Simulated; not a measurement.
The bohrium ion Bh101+, configuration [He] 2s2 2p2. Method: Dirac Kohn-Sham, PBE, spin-unpolarised, spherical densities, finite nucleus; open shells fill j = l - 1/2 first; Fermi nuclear charge, rms radius 5.97 fm (estimated from 0.836 A^(1/3) + 0.57 fm); computed with a radial shooting solver on a logarithmic mesh with Libxc functionals.

Unscreened Slater integrals over Kohn-Sham orbitals (hartree). Large and small components are both included. Empty in this configuration: 2p3/2.

F0(2p1/2,2p1/2): 27.621
F0(2p1/2,2s1/2): 23.650
G1(2p1/2,2s1/2): 10.773
F0(2p1/2,1s1/2): 39.565
G1(2p1/2,1s1/2): 5.5419
F0(2p1/2,2p3/2): 22.792
G2(2p1/2,2p3/2): 8.5776
F0(2s1/2,2s1/2): 21.383
F0(2s1/2,1s1/2): 32.266
G0(2s1/2,1s1/2): 4.9571
F0(2s1/2,2p3/2): 20.461
G1(2s1/2,2p3/2): 11.557
F0(1s1/2,1s1/2): 91.354
F0(1s1/2,2p3/2): 27.490
G1(1s1/2,2p3/2): 4.0275
F0(2p3/2,2p3/2): 20.079
F2(2p3/2,2p3/2): 9.5274

Cost: the run behind this needed 0.03 s (wall time) on one thread (processor not recorded).
